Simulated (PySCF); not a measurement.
A survey of 29Si NMR shifts

One computed conformer, averaged over atoms made equivalent by symmetry, fast rotation or ring inversion, no solvent, non-relativistic Hamiltonian. PBE0-D3(BJ)/def2-SVP geometry; σ from GIAO-PBE0/pcSseg-1; PySCF 2.14.0 with density-fitted response routines.

Shieldings were converted by a linear fit to measured shifts: 29Si (scatter 9.7 ppm rms, 23.7 ppm with the 5 outliers that the fit left out vs TMS, solution or neat liquid). Occasional misses reach two or three times the rms, and more in compound classes unlike the fitted ones.

(1) Give the 29Si shifts of `C[Si@@H]1C[C@H]1C(F)(F)F`.

(2) Order these by 29Si shift, lowest first.
A. C=C[Si]1(OC)OCCO1
B. C=CC[Si]1(O)OCCO1
C. CC#C[Si](O)(O)OCC
D. C[C@@H]1C[Si@H]1C(F)(F)F

Results:

(1) 
```json
{"compound": "C[Si@@H]1C[C@H]1C(F)(F)F", "environment": "silicon bonded to 3 C, H, in a 3-membered ring", "δ (ppm)": "-98.8"}
```

(2) D (-98.0 ppm, silicon bonded to 3 C, H, in a 3-membered ring), C (-70.3 ppm, silicon bonded to C, 3 O), A (-34.3 ppm, silicon bonded to C, 3 O, in a 5-membered ring), B (-26.2 ppm, silicon bonded to C, 3 O, in a 5-membered ring).

Timing: 5 timed runs behind this (PBE0/pcSseg-1 NMR shielding; inputs of 15 to 19 atoms) needed 35 to 63 s of wall time each (median 45 s), on one thread of various Arm Neoverse and Intel Xeon processors. The hosts were shared, so the times are rough.
